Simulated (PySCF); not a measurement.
C2H3O2, charge -1, singlet, at a GFN2-xTB geometry (a state made from the parent by changing its charge). Base run: MN15/pcseg-1 in PySCF.

PySCF was given this input:
```python
from pyscf import gto, scf, dft

mol = gto.Mole()
mol.atom = '''
    C    -1.34062645   -0.25966587   -0.01125242
    C     0.21626183    0.03938918   -0.00046918
    O     0.95675427   -0.95319656   -0.04878472
    O     0.52496979    1.23833985    0.06043305
    H    -1.75985557    0.00983710    0.95822432
    H    -1.52384791   -1.31573598   -0.20416257
    H    -1.82390135    0.34641276   -0.77691885
'''
mol.basis = 'pcseg-1'
mol.charge = -1
mol.verbose = 3
mol.build()

mf = dft.RKS(mol)
mf.xc = 'mn15'
mf.kernel()
```

The base run was repeated with changes; each row names its change, and settings that it needs were set with it.

```tsv
change	ΔE vs base (µEh)	grid points	electrons on the grid
base	0.0	85824	32.00001
small_rho_cutoff = 0	0.0	85824	32.00001
grids.atom_grid = (30, 110)	4820	17208	32.00007
grids.level = 1	181	28136	32.00001
grids.atom_grid = (75, 302)	-0.1	100920	32.00001
grids.prune = dft.gen_grid.sg1_prune	-8.4	38360	31.99983
grids.level = 4	12.4	160864	32.00000
grids.atom_grid = (50, 194)	18.1	45896	32.00007
grids.becke_scheme = stratmann	2.6	85824	32.00001
grids.atom_grid = (150, 974)	12.7	560464	32.00000
grids.radi_method = gauss_chebyshev	0.5	83848	32.00001
```
